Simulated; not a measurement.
Results of a calculation; reference values are marked as such.
Q: Species: Hs IV. Configuration: [Rn] 5f14 6d4 7s1. Level of theory: Dirac Kohn-Sham, PBE, spin-unpolarised, spherical densities, finite nucleus; open shells are shared between the two j in proportion to 2j + 1; Fermi nuclear charge, rms radius 5.97 fm (estimated from 0.836 A^(1/3) + 0.57 fm) (a radial shooting solver on a logarithmic mesh with Libxc functionals). Some entries of the table are withheld. Estimate them.

orbital,occ.,eigenvalue (eV),<1/r> (bohr^-1),r(max) (bohr)
1s1/2,2,-173505.0,169.8,0.005810
2s1/2,2,-34654.13,44.90,0.03715
2p1/2,2,-33705.35,45.29,0.02481
2p3/2,4,-24873.41,27.52,0.03611
3s1/2,2,-9205.022,15.89,0.1064
3p1/2,2,-8746.299,15.89,0.09709
3p3/2,4,-6629.096,11.16,0.1191
3d3/2,4,-5909.272,11.06,0.09031
3d5/2,6,-5530.990,10.30,0.09579
4s1/2,2,-2590.483,6.783,0.2356
4p1/2,2,-2369.029,6.698,0.2300
4p3/2,4,-1774.962,5.086,0.2706
4d3/2,4,-1428.895,4.917,0.2566
4d5/2,6,-1329.278,4.648,0.2673
4f5/2,6,-874.0668,4.427,0.2199
4f7/2,8,-845.2276,4.326,0.2244
5s1/2,2,-665.1622,3.118,0.4721
5p1/2,2,-568.5354,3.013,0.4779
5p3/2,4,-403.9769,2.387,0.5557
5d3/2,4,-262.9888,2.177,0.5785
5d5/2,6,-239.2342,2.066,0.6013
6s1/2,2,-135.4957,1.349,0.9557
6p1/2,2,-102.8890,1.234,1.013
5f5/2,6,-76.6755,1.651,0.6643
5f7/2,8,-72.1727,1.607,0.6779
6p3/2,4,-71.9109,0.9702,1.212
6d3/2,1.6,-35.4934,(1),1.489
7s1/2,1,-33.3484,0.5386,(2)
6d5/2,2.4,-32.9870,(3),1.570

A: 
(1) 6d3/2 <1/r> (bohr^-1): 0.7285
(2) 7s1/2 r(max) (bohr): 2.173
(3) 6d5/2 <1/r> (bohr^-1): 0.6858

Timing: the calculation behind this took 0.27 s of wall time on one thread (processor not recorded).
